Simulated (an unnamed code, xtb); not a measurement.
One start, two levels: Ti(OH)3 (intended: SMILES [OH][Ti]([OH])[OH]), bond O2-H3 stretched by 1.4 A.

```xyz
7

Ti     0.2532     0.0653     0.1750
O      0.1153     0.5445    -1.4571
H     -1.0339     0.9426    -3.4786
O      1.4796     0.6320     1.2558
H      1.7088     0.4257     2.1666
O     -0.8806    -1.0527     0.8178
H     -1.6428    -1.5576     0.5203
```
Charge 0, spin multiplicity 2.

With GFN2-xTB as run in xtb the first stationary point (minimum) lies 339.6 kJ/mol below the start; the intended bonds are there; point group C3h.

Problem. What does B3LYP (VWN5)/def2-TZVP, unrestricted in the unnamed code give from the same start?

Solution. A different structure: the first stationary point (very flat minimum (lowest mode 11 cm⁻¹; its symmetry is not resolved)) lies 52.2 kJ/mol below the start; it ends as a complex of H2O3Ti + H (closest contact O2···H3 2.9 Å); point group Cs.
Bond lengths (Å): Ti1–O2 1.619, Ti1–O4 1.844, Ti1–O6 1.833, O4–H5 0.960, O6–H7 0.961; angles (°): O2–Ti1–O4 115.7, O2–Ti1–O6 117.9, O4–Ti1–O6 126.4, Ti1–O4–H5 136.6, Ti1–O6–H7 133.3; closest contact between the pieces: O2···H3 2.91. The multiplicity was held at 2; other spin states were not compared, and one may lie lower.
GFN2-xTB: This xTB method has no spin polarisation; the multiplicity only sets the occupations.
B3LYP (VWN5): Another start of this set ends 292.9 kJ/mol lower at this level (the intended structure, SMILES [OH][Ti]([OH])[OH]; C3h).
B3LYP (VWN5): <S²> = 0.75.
B3LYP (VWN5): Which piece holds the spin is not read from the run.
B3LYP (VWN5): Distances between the pieces and their soft modes are only loosely converged. Bonds are judged by distance (1.2 times the sum of covalent radii, 1.32 for bridging hydrogen, 1.5 where pieces are held stiffly; atoms across a flat four-ring of two O, N, S or halogen bridges, and doubly bridged s-block atoms, are not joined).
